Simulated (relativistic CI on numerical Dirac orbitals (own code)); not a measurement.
**Electric-dipole lines of Cf75+**

Computed by Dirac-Coulomb-Breit CI, KLI orbitals optimised for each configuration, QED by a radiative potential, unscaled Slater integrals (own radial code, finite nucleus).

Configuration list (outside the closed core [Ne]): 3s²3p⁶3d⁵, 3s²3p⁵3d⁶, 3s²3p⁴3d⁷, 3s3p⁶3d⁶, 3p⁶3d⁷, 3s3p⁵3d⁷, 3s²3p⁶3d⁴4s, 3s²3p⁶3d⁴4p, 3s²3p⁴3d⁶4s, 3s²3p⁵3d⁵4s, 3s²3p⁶3d⁴4f, 3s²3p⁶3d³4s², 3s3p⁶3d⁵4s. Levels of other configurations are missing.

| λ vac (nm) | Lower | Upper | A (s⁻¹) | gf | Branching (%) |
| --- | --- | --- | --- | --- | --- |
| 1.5429 | 3s²3p⁶3d⁵ ²F7/2 [8] | 3s²3p⁵3d⁶ ²F°5/2 [88] | 3.32e+12 | 7.12e-01 | 50.6 |
| 1.5441 | 3s²3p⁶3d⁵ ⁶S5/2 [11] | 3s²3p⁵3d⁶ ⁶P°3/2 [118] | 4.17e+12 | 5.96e-01 | 66.3 |
| 1.5450 | 3s²3p⁶3d⁵ ⁶S5/2 [2] | 3s²3p⁵3d⁶ ⁴D°3/2 [76] | 3.81e+12 | 5.46e-01 | 68.9 |
| 1.5467 | 3s²3p⁶3d⁵ ²H11/2 [3] | 3s²3p⁵3d⁶ ²G°9/2 [82] | 4.14e+12 | 1.48e+00 | 64.1 |
| 1.5469 | 3s²3p⁶3d⁵ ⁴G7/2 [4] | 3s²3p⁵3d⁶ ²D°5/2 [81] | 5.08e+12 | 1.09e+00 | 78.1 |
| 1.5512 | 3s²3p⁶3d⁵ ²G9/2 [6] | 3s²3p⁵3d⁶ ²F°7/2 [83] | 5.82e+12 | 1.68e+00 | 90.7 |
| 1.5518 | 3s²3p⁶3d⁵ ⁴G11/2 [12] | 3s²3p⁵3d⁶ ²H°9/2 [121] | 4.14e+12 | 1.50e+00 | 68.7 |
| 1.5524 | 3s²3p⁶3d⁵ ⁴D7/2 [13] | 3s²3p⁵3d⁶ ⁴P°5/2 [122] | 3.95e+12 | 8.57e-01 | 64.7 |
| 1.5559 | 3s²3p⁶3d⁵ ²D5/2 [7] | 3s²3p⁵3d⁶ ²D°3/2 [85] | 4.52e+12 | 6.57e-01 | 72.6 |
| 1.5565 | 3s²3p⁶3d⁵ ⁶S5/2 [2] | 3s²3p⁵3d⁶ ²F°5/2 [72] | 9.59e+11 | 2.09e-01 | 34.3 |
| 1.5576 | 3s²3p⁶3d⁵ ²H9/2 [19] | 3s²3p⁵3d⁶ ²F°7/2 [131] | 2.26e+12 | 6.56e-01 | 68.1 |
| 1.5581 | 3s²3p⁶3d⁵ ²I13/2 [15] | 3s²3p⁵3d⁶ ²H°11/2 [124] | 5.71e+12 | 2.49e+00 | 87.0 |
| 1.5596 | 3s²3p⁶3d⁵ ⁴G9/2 [14] | 3s²3p⁵3d⁶ ²F°7/2 [120] | 4.14e+12 | 1.21e+00 | 71.5 |
| 1.5597 | 3s²3p⁶3d⁵ ²D5/2 [1] | 3s²3p⁵3d⁶ ²P°3/2 [37] | 5.42e+12 | 7.90e-01 | 98.7 |
| 1.5625 | 3s²3p⁶3d⁵ ²D5/2 [1] | 3s²3p⁵3d⁶ ²D°5/2 [36] | 6.28e+12 | 1.38e+00 | 98.8 |
| 1.5645 | 3s²3p⁵3d⁶ ⁴F°9/2 [30] | 3s²3p⁴3d⁷ ⁴F9/2 [148] | 2.85e+12 | 1.04e+00 | 52.1 |
| 1.5665 | 3s²3p⁶3d⁵ ²G9/2 [6] | 3s²3p⁵3d⁶ ²G°9/2 [82] | 1.73e+12 | 6.36e-01 | 26.8 |
| 1.5687 | 3s²3p⁶3d⁵ ²G9/2 [25] | 3s²3p⁵3d⁶ ²F°7/2 [135] | 4.75e+12 | 1.40e+00 | 76.0 |
| 1.5718 | 3s²3p⁶3d⁵ ²F7/2 [8] | 3s²3p⁵3d⁶ ²F°5/2 [84] | 1.59e+12 | 3.54e-01 | 52.7 |
| 1.5799 | 3s²3p⁶3d⁵ ⁶S5/2 [2] | 3s²3p⁵3d⁶ ²F°5/2 [67] | 2.02e+12 | 4.54e-01 | 82.0 |
| 1.5805 | 3s²3p⁶3d⁵ ²H11/2 [39] | 3s²3p⁵3d⁶ ²G°9/2 [166] | 5.11e+12 | 1.91e+00 | 88.8 |
| 1.5826 | 3s²3p⁶3d⁵ ⁴G7/2 [4] | 3s²3p⁵3d⁶ ²F°7/2 [75] | 1.57e+12 | 4.71e-01 | 53.5 |
| 1.5851 | 3s²3p⁶3d⁵ ²H11/2 [3] | 3s²3p⁵3d⁶ ²G°9/2 [74] | 1.51e+12 | 5.69e-01 | 33.1 |
| 1.5851 | 3s²3p⁵3d⁶ ²D°5/2 [36] | 3s²3p⁴3d⁷ ²D5/2 [163] | 9.53e+12 | 2.15e+00 | 77.5 |
| 1.5853 | 3s²3p⁶3d⁵ ²H11/2 [3] | 3s²3p⁵3d⁶ ²H°11/2 [73] | 4.84e+12 | 2.19e+00 | 95.5 |
| 1.5897 | 3s²3p⁶3d⁵ ²G9/2 [41] | 3s²3p⁵3d⁶ ²F°7/2 [167] | 4.54e+12 | 1.38e+00 | 81.0 |
| 1.5898 | 3s²3p⁵3d⁶ ⁴G°11/2 [28] | 3s²3p⁴3d⁷ ⁴G11/2 [143] | 3.76e+12 | 1.71e+00 | 82.8 |
| 1.6024 | 3s²3p⁶3d⁵ ²D3/2 [10] | 3s²3p⁵3d⁶ ²F°5/2 [88] | 2.40e+12 | 5.53e-01 | 36.4 |
| 1.6059 | 3s²3p⁶3d⁵ ²G9/2 [6] | 3s²3p⁵3d⁶ ²G°9/2 [74] | 2.56e+12 | 9.90e-01 | 56.2 |
| 1.6084 | 3s²3p⁶3d⁵ ⁴G7/2 [4] | 3s²3p⁵3d⁶ ⁴D°7/2 [68] | 1.75e+12 | 5.42e-01 | 82.2 |
| 1.6089 | 3s²3p⁶3d⁵ ²D3/2 [10] | 3s²3p⁵3d⁶ ²D°3/2 [87] | 2.78e+12 | 4.32e-01 | 78.7 |
| 1.6092 | 3s²3p⁶3d⁵ ²F7/2 [8] | 3s²3p⁵3d⁶ ²G°9/2 [79] | 1.08e+12 | 4.18e-01 | 81.7 |
| 1.6148 | 3s²3p⁶3d⁵ ²F7/2 [8] | 3s²3p⁵3d⁶ ²G°7/2 [77] | 2.78e+12 | 8.69e-01 | 80.6 |
| 1.6177 | 3s²3p⁶3d⁵ ²D5/2 [7] | 3s²3p⁵3d⁶ ²F°7/2 [75] | 1.27e+12 | 3.98e-01 | 43.3 |
| 1.6194 | 3s²3p⁶3d⁵ ⁶S5/2 [2] | 3s²3p⁵3d⁶ ⁴D°5/2 [61] | 1.36e+12 | 3.20e-01 | 63.2 |
| 1.6214 | 3s²3p⁶3d⁵ ²H9/2 [19] | 3s²3p⁵3d⁶ ⁴F°9/2 [115] | 2.40e+12 | 9.46e-01 | 65.6 |
| 1.6231 | 3s²3p⁶3d⁵ ²D5/2 [1] | 3s²3p⁵3d⁶ ⁴D°7/2 [33] | 1.84e+12 | 5.82e-01 | 96.6 |
| 1.6247 | 3s²3p⁶3d⁵ ²G9/2 [25] | 3s²3p⁵3d⁶ ²G°9/2 [129] | 2.74e+12 | 1.08e+00 | 76.3 |
| 1.6338 | 3s²3p⁶3d⁵ ⁴G9/2 [14] | 3s²3p⁵3d⁶ ²G°9/2 [108] | 1.54e+12 | 6.18e-01 | 66.2 |
| 1.6343 | 3s²3p⁶3d⁵ ⁴G11/2 [12] | 3s²3p⁵3d⁶ ⁴G°11/2 [106] | 2.51e+12 | 1.21e+00 | 89.5 |
| 1.6359 | 3s²3p⁶3d⁵ ⁴D7/2 [13] | 3s²3p⁵3d⁶ ⁴D°7/2 [107] | 1.73e+12 | 5.56e-01 | 64.1 |
| 1.6372 | 3s²3p⁶3d⁵ ²I13/2 [15] | 3s²3p⁵3d⁶ ²I°13/2 [109] | 2.73e+12 | 1.54e+00 | 92.5 |
| 1.6892 | 3s²3p⁶3d⁵ ²H11/2 [3] | 3s²3p⁵3d⁶ ²I°13/2 [55] | 7.35e+11 | 4.40e-01 | 95.7 |
| 1.7078 | 3s²3p⁶3d⁵ ²G9/2 [6] | 3s²3p⁵3d⁶ ⁴G°11/2 [57] | 8.20e+11 | 4.30e-01 | 90.2 |
| 1.7121 | 3s²3p⁶3d⁵ ⁴G7/2 [4] | 3s²3p⁵3d⁶ ⁶D°9/2 [53] | 7.15e+11 | 3.14e-01 | 86.2 |

Terms are leading LS components. Brackets give the number of a level in order of energy, since labels repeat. The list gives strong lines, with weight on those to low levels, without lines whose two gauges differ by over a factor of 2.5, among the lowest 200 of 2800 levels, so that lines to higher ones, which can be the strongest, are missing. Levels whose partners in the same complex of configurations lie outside the list can be far off, and so can their lines. Rates are taken at the computed energies, electric ones in the length gauge.

At this charge energies of transitions that change n are usually good to better than 1 %, and those within a shell (Δn = 0) to a few per cent.

LS names give the leading component of a level, which can be under half, so a name can repeat, a term be missing and a line seem to break the LS rules.

The run behind this took 1.9 s (wall time) on one thread (processor not recorded).
